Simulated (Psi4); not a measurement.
Nuclear repulsion and electron count by hand

System: sulfur monoxide (OS), triplet, at a GFN2-xTB geometry. Level: CAM-B3LYP/pcseg-1 (Psi4 1.11). Sums are taken with unrounded values, so a last digit can differ.

Coordinates (Å):

```
atom        x        y         z
----  -------  -------  --------
O1    0.00000  0.00000  -0.97801
S2    0.00000  0.00000   0.48901
```

Task: Work out the nuclear repulsion energy and the numbers of alpha and beta electrons.

Result: In atomic units each pair adds Z_i Z_j / r_ij, with r in bohr (1 bohr = 0.529177 Å).
| pair | r (Å) | r (bohr) | Z_i Z_j | term (Eh) |
|---|---|---|---|---|
| O1-S2 | 1.4670 | 2.7723 | 128 | 46.1717 |
The sum is 46.1717 Eh; Psi4 gives 46.1717 Eh. The atomic numbers add up to 24, so at charge +0 there are 24 electrons; multiplicity 3 means 2 unpaired, so 13 alpha and 11 beta.
